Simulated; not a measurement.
# Abstraction of H: C2H8OSi + SnH(CH3)(SiH3) → C2H7OSi + SnH2(CH3)(SiH3)

Gas-phase species: C2H8OSi `CC[SiH2]O`, singlet; SnH(CH3)(SiH3), doublet; C2H7OSi `CC[SiH]O`, doublet; SnH2(CH3)(SiH3), singlet. A radical takes H: the energy is the difference in strength between the Si–H bond broken and the Sn–H bond made.

Shapes, held fixed at every level: PBE0-D4/def2-TZVP. Flexible molecules stand in one conformer, not always the lowest. Programs: an electronic-structure code. The zero-point and thermal change to 298 K, harmonic and unscaled (PBE0-D4/def2-TZVP), is -3.9 kJ/mol.

```
              level                   kind  ΔH(298 K) (kJ/mol)  less CCSD(T)/def2-TZVPP
       MP2/def2-SVP    perturbation theory               +79.6                     +4.0
      HF/def2-TZVPP           Hartree–Fock               +77.5                     +1.9
  PBE-D4/def2-TZVPP                    GGA               +68.2                     -7.4
B3LYP-D4/def2-TZVPP          global hybrid               +76.7                     +1.1
BHLYP-D4/def2-TZVPP          global hybrid               +79.8                     +4.2
 PBE0-D4/def2-TZVPP          global hybrid               +70.9                     -4.7
   CCSD(T)/def2-SVP  coupled cluster or CI               +78.7                     +3.1
 CCSD(T)/def2-TZVPP  coupled cluster or CI               +75.6                      0.0
```

The highest level, CCSD(T)/def2-TZVPP, gives ΔH(298 K) = +75.6 kJ/mol; the levels span +68.2 to +79.8. The column of differences is taken from that level and isn't an error. No measured value is set beside it here. Open shells run unrestricted. For atoms past krypton def2 sets carry core potentials with scalar relativity. Outer-core shells of Sn are correlated, in sets that cover them unevenly.

Cost: 28 timed runs behind this (inputs of 10 to 12 atoms) took 1.2 s to 6 min of wall time each (median 4.2 s), on 4 threads of Intel Xeon Platinum 8581C (where recorded). Of these: PBE-D4/def2-TZVPP single point (4 runs), 1.2 to 4.2 s each; BHLYP-D4/def2-TZVPP single point (4 runs), 1.3 to 7 s each; CCSD(T)/def2-SVP single point (4 runs), 1.6 to 12 s each; CCSD(T)/def2-TZVPP single point (4 runs), 39 s to 6 min each. This isn't a like-for-like benchmark. Some hosts were shared, and the program was a development build.
